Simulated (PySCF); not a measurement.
One of the candidates below gave these computed data.

All candidates are C4H9ClSi.

| technique | computed result |
| --- | --- |
| Rotational structure | rotational constants A, B, C: 3.526, 1.199, 1.004 GHz [GFN2-xTB] |
| Dipole | 1.66 D [CAM-B3LYP/def2-SVPD] |
| Triplet | lowest triplet excitation (Tamm–Dancoff): 4.11 eV [TDA CAM-B3LYP/def2-SVPD] |
| UV, first state | lowest singlet excitation: 6.44 eV (193 nm, f = 0.279) [TDDFT CAM-B3LYP/def2-SVPD] |
| Polarisability | 90.3 au [CAM-B3LYP/def2-SVPD] |

Electronic properties: PySCF, gas phase, density fitting. Levels stand in brackets. The structure is a single GFN2-xTB conformer in the gas phase; no vibrational or solvent corrections.

Problem. Which candidate is it?
A. `[SiH3][C@H]1C[C@@H](Cl)C1`
B. `[SiH3][C@H]1C[C@H](Cl)C1`
C. `Cl[SiH2]C1CCC1`
D. `Cl[SiH]1CCCC1`
E. `C=C(C[SiH3])CCl`

Solution. E. It is `C=C(C[SiH3])CCl`. Numbering: `[CH2:1]=[C:2]([CH2:3][SiH3:4])[CH2:5][Cl:6]`. Its formula, C4H9ClSi, gives 1 degree of unsaturation: 0 rings and 1 π bond in the structure found. The optimised geometry has point group C1 and is an asymmetric top.

The others, at the same levels:
- `[SiH3][C@H]1C[C@H](Cl)C1` fails: its computed lowest singlet excitation is 7.25 eV (171 nm, f = 0.004) (against 6.44 eV), lowest triplet excitation (Tamm–Dancoff) is 6.67 eV (against 4.11 eV) and static isotropic polarisability is 85.8 au (against 90.3 au).
- `[SiH3][C@H]1C[C@@H](Cl)C1` fails: its computed lowest singlet excitation is 7.28 eV (170 nm, f = 0.029) (against 6.44 eV), lowest triplet excitation (Tamm–Dancoff) is 6.69 eV (against 4.11 eV) and static isotropic polarisability is 86.1 au (against 90.3 au).
- `Cl[SiH]1CCCC1` fails: its computed lowest singlet excitation is 7.37 eV (168 nm, f = 0.002) (against 6.44 eV), lowest triplet excitation (Tamm–Dancoff) is 7.05 eV (against 4.11 eV) and static isotropic polarisability is 82.4 au (against 90.3 au).
- `Cl[SiH2]C1CCC1` fails: its computed lowest singlet excitation is 7.16 eV (173 nm, f = 0.003) (against 6.44 eV), lowest triplet excitation (Tamm–Dancoff) is 6.88 eV (against 4.11 eV) and static isotropic polarisability is 83.1 au (against 90.3 au).

Each candidate is one conformer, not necessarily the lowest. The conformers computed, where there is a choice (atom-mapped SMILES and torsion angles):
- `[CH2:1]=[C:2]([CH2:3][SiH3:4])[CH2:5][Cl:6]`: C1–C2–C3–Si4 -96°, C1–C2–C5–Cl6 -110°
- `[Cl:1][SiH2:2][CH:3]1[CH2:4][CH2:5][CH2:6]1`: Cl1–Si2–C3–C4 -174°

The conformers of `Cl[SiH]1CCCC1` aren't listed.

Time and hardware: 5 timed runs behind this (TDDFT CAM-B3LYP/def2-SVPD; inputs of 15 atoms) needed 38 to 81 s of wall time each (median 74 s), on one thread of Arm Neoverse N1 (where recorded). Some hosts were shared, so the times are rough.
